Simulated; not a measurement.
Ga3+, configuration [Ar] 3d10. Method: Dirac Kohn-Sham, PBE, spin-unpolarised, spherical densities, point nucleus; computed with a radial shooting solver on a logarithmic mesh with Libxc functionals.

Normalised radial functions P(r) = r R(r) (large component), r in bohr:

| r | 2p3/2 | 3p3/2 | 3d5/2 |
|---|---|---|---|
| 0.004743 | 0.0185 | 0.0071 | 0.0000 |
| 0.00539 | 0.0236 | 0.0091 | 0.0001 |
| 0.006176 | 0.0306 | 0.0118 | 0.0001 |
| 0.007075 | 0.0395 | 0.0152 | 0.0001 |
| 0.008042 | 0.0502 | 0.0193 | 0.0002 |
| 0.009213 | 0.0646 | 0.0248 | 0.0003 |
| 0.01056 | 0.0829 | 0.0319 | 0.0004 |
| 0.012 | 0.1046 | 0.0402 | 0.0006 |
| 0.01374 | 0.1335 | 0.0512 | 0.0008 |
| 0.01575 | 0.1697 | 0.0651 | 0.0012 |
| 0.01804 | 0.2147 | 0.0823 | 0.0018 |
| 0.0205 | 0.2668 | 0.1022 | 0.0026 |
| 0.02349 | 0.3342 | 0.1279 | 0.0038 |
| 0.02691 | 0.4160 | 0.1589 | 0.0055 |
| 0.03059 | 0.5078 | 0.1936 | 0.0078 |
| 0.03505 | 0.6227 | 0.2368 | 0.0112 |
| 0.04015 | 0.7566 | 0.2867 | 0.0161 |
| 0.04563 | 0.9002 | 0.3395 | 0.0224 |
| 0.05228 | 1.0704 | 0.4011 | 0.0316 |
| 0.0599 | 1.2559 | 0.4665 | 0.0443 |
| 0.06862 | 1.4515 | 0.5326 | 0.0614 |
| 0.07799 | 1.6378 | 0.5916 | 0.0828 |
| 0.08936 | 1.8278 | 0.6450 | 0.1126 |
| 0.1024 | 1.9966 | 0.6815 | 0.1511 |
| 0.1164 | 2.1222 | 0.6922 | 0.1968 |
| 0.1333 | 2.2051 | 0.6695 | 0.2567 |
| 0.1527 | 2.2221 | 0.6026 | 0.3293 |
| 0.1736 | 2.1690 | 0.4931 | 0.4094 |
| 0.1989 | 2.0361 | 0.3243 | 0.5061 |
| 0.2278 | 1.8304 | 0.1042 | 0.6120 |
| 0.261 | 1.5674 | -0.1569 | 0.7230 |
| 0.2967 | 1.2887 | -0.4240 | 0.8265 |
| 0.3399 | 0.9867 | -0.7070 | 0.9285 |
| 0.3894 | 0.7061 | -0.9615 | 1.0143 |
| 0.4426 | 0.4807 | -1.1493 | 1.0724 |
| 0.5071 | 0.2941 | -1.2725 | 1.1036 |
| 0.5809 | 0.1635 | -1.3056 | 1.0997 |
| 0.6603 | 0.0853 | -1.2559 | 1.0641 |
| 0.7564 | 0.0381 | -1.1313 | 0.9958 |
| 0.8667 | 0.0149 | -0.9558 | 0.9025 |
| 0.9929 | 0.0050 | -0.7568 | 0.7917 |
| 1.128 | 0.0015 | -0.5711 | 0.6783 |
| 1.293 | 0.0004 | -0.3946 | 0.5554 |
| 1.481 | 0.0001 | -0.2519 | 0.4365 |
| 1.684 | 0.0000 | -0.1524 | 0.3336 |
| 1.929 | 0.0000 | -0.0812 | 0.2381 |
| 2.21 | 0.0000 | -0.0387 | 0.1597 |
| 2.511 | 0.0000 | -0.0172 | 0.1025 |
| 2.877 | 0.0000 | -0.0063 | 0.0588 |
| 3.297 | 0.0000 | -0.0019 | 0.0304 |
| 3.777 | 0.0000 | -0.0005 | 0.0140 |
| 4.293 | 0.0000 | -0.0001 | 0.0060 |
| 4.918 | 0.0000 | 0.0000 | 0.0021 |
| 5.634 | 0.0000 | 0.0000 | 0.0006 |
| 6.404 | 0.0000 | 0.0000 | 0.0002 |
| 7.337 | 0.0000 | 0.0000 | 0.0000 |

2p3/2: eigenvalue -1122.8 eV, 0 radial nodes, <r> = 0.192 bohr, 90 % of the charge inside 0.313 bohr. 3p3/2: eigenvalue -131.28 eV, 1 radial node at r = 0.241 bohr, <r> = 0.682 bohr, 90 % of the charge inside 1.05 bohr. 3d5/2: eigenvalue -52.291 eV, 0 radial nodes, <r> = 0.789 bohr, 90 % of the charge inside 1.35 bohr.

Timing: the calculation behind this took 0.16 s (wall time) on one thread (processor not recorded).
